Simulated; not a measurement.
```yaml
crystal:
  periodic: [false, false, false]
  atoms:
    - {symbol: C, position_ang: [1.117729, -2.588894, -0.820998]}
    - {symbol: O, position_ang: [0.428347, -1.603632, -0.119360]}
    - {symbol: In, position_ang: [0.347394, 0.339558, -0.634987]}
    - {symbol: C, position_ang: [1.466723, 0.716342, -2.425696]}
    - {symbol: C, position_ang: [-0.880331, 1.235885, 0.903984]}
    - {symbol: C, position_ang: [-0.204471, 1.056474, 2.257399]}
    - {symbol: C, position_ang: [-2.261050, 0.592630, 0.887703]}
    - {symbol: H, position_ang: [1.879020, -3.062628, -0.184660]}
    - {symbol: H, position_ang: [0.434327, -3.383588, -1.153143]}
    - {symbol: H, position_ang: [1.637385, -2.217031, -1.719256]}
    - {symbol: H, position_ang: [1.413518, 1.764102, -2.719398]}
    - {symbol: H, position_ang: [2.510551, 0.442710, -2.261834]}
    - {symbol: H, position_ang: [1.073133, 0.096697, -3.233364]}
    - {symbol: H, position_ang: [-0.974403, 2.303135, 0.684077]}
    - {symbol: H, position_ang: [-0.838934, 1.457280, 3.058658]}
    - {symbol: H, position_ang: [-0.030044, 0.000042, 2.478647]}
    - {symbol: H, position_ang: [0.757885, 1.572526, 2.318584]}
    - {symbol: H, position_ang: [-2.198288, -0.489165, 1.033165]}
    - {symbol: H, position_ang: [-2.797337, 0.771769, -0.048486]}
    - {symbol: H, position_ang: [-2.881165, 0.995779, 1.698976]}
basis:
  gaussian: {orbitals: def2-TZVPP}
total_charge: 1
magnetization: {spin_polarized: true, initial_magnetization: 2}
hamiltonian: {xc: {name: HF}}
correlation: {method: mp2}
accuracy: high
scf: {lower_state_search: off}
output: {forces: true}
```

```sh
$ dft run in.yaml --threads 2 --pin off --events-out ev --progress --plain --max-ram 32768MiB --backend cuda --devices 0, --max-vram 18GiB
```

Shortened log:

```
Error: a molecule whose nuclei and cores have a total charge of 72 cannot have a net charge of 1 together with 2 unpaired electrons
```

Something in this input is off. What?

The number of unpaired electrons doesn't fit the electron count. The program refused the input.
